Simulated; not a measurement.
`O[Si@H](Cl)C[Si@H](O)Cl` and `O[SiH](O)C[SiH](O)Cl` differ in one atom or group.

PBE0-D4/def2-TZVP geometries, multiplicity 1. Each molecule was computed in one conformer, which needn't be the lowest.

```json
{"property": "LUMO energy (ωB97M-V/def2-TZVPP) / eV", "`O[Si@H](Cl)C[Si@H](O)Cl`": "1.51"}
{"property": "LUMO energy (PBE/def2-TZVPP) / eV", "`O[Si@H](Cl)C[Si@H](O)Cl`": "-0.92"}
{"property": "LUMO energy (PBE0/def2-TZVPP) / eV", "`O[Si@H](Cl)C[Si@H](O)Cl`": "-0.06"}
{"property": "size of the dipole moment (B3LYP/def2-TZVPP) / D", "`O[Si@H](Cl)C[Si@H](O)Cl`": "3.68"}
{"property": "size of the dipole moment (PBE/def2-TZVPP) / D", "`O[Si@H](Cl)C[Si@H](O)Cl`": "3.55"}
{"property": "HOMO–LUMO gap (PBE/def2-TZVPP) / eV", "`O[Si@H](Cl)C[Si@H](O)Cl`": "6.21"}
```

(1) What does the change do to each property? (Best estimate.)

## Answers

(1) Computed: 
```csv
property,`O[SiH](O)C[SiH](O)Cl`,shift
LUMO energy (ωB97M-V/def2-TZVPP) / eV,1.77,0.26
LUMO energy (PBE/def2-TZVPP) / eV,-0.61,0.31
LUMO energy (PBE0/def2-TZVPP) / eV,0.25,0.31
size of the dipole moment (B3LYP/def2-TZVPP) / D,1.92,-1.76
size of the dipole moment (PBE/def2-TZVPP) / D,1.85,-1.70
HOMO–LUMO gap (PBE/def2-TZVPP) / eV,6.56,0.35
```

Dipoles are sizes alone; their direction can turn.

B3LYP here is the variant with VWN-RPA as its local correlation; programs differ in this.

Positive LUMOs are unbound, so they and the gaps depend on the basis.

Wall times of runs on species here (13 to 14 atoms): PBE0-D4/def2-TZVPP single point (2 runs), 4.9 to 9.5 s each; wB97M-V/def2-TZVPP single point (2 runs), 9 to 18 s each; PBE0-D4/def2-TZVP relaxation (2 runs), 45 to 84 s each. They ran on one NVIDIA H100 GPU, with 2 threads of AMD EPYC 7R13. The hosts and some GPUs were shared with other jobs. The program was a development build.
